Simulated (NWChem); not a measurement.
```csv
,SMILES,formula,geometry optimised at
A,[NH2][Pb][Br],"PbNH2Br, singlet",PBE0/def2-SVP
B,[SH][Pb][SH],"PbH2S2, singlet",PBE0/def2-SVP
C,[SH][Sn][SH],"SnH2S2, singlet",PBE0/def2-SVP
D,[SH][Ge][SH],"GeH2S2, singlet",PBE0/def2-SVP
```

Problem. Rank by static isotropic polarisability, lowest first, as NWChem gives it at CAM-B3LYP/def2-SVPD; def2 core potentials past Kr. Flexible species stand in one conformer each, which need not be the lowest.

Solution. A (77.0 bohr³), D (79.5 bohr³), C (91.2 bohr³), B (94.4 bohr³)
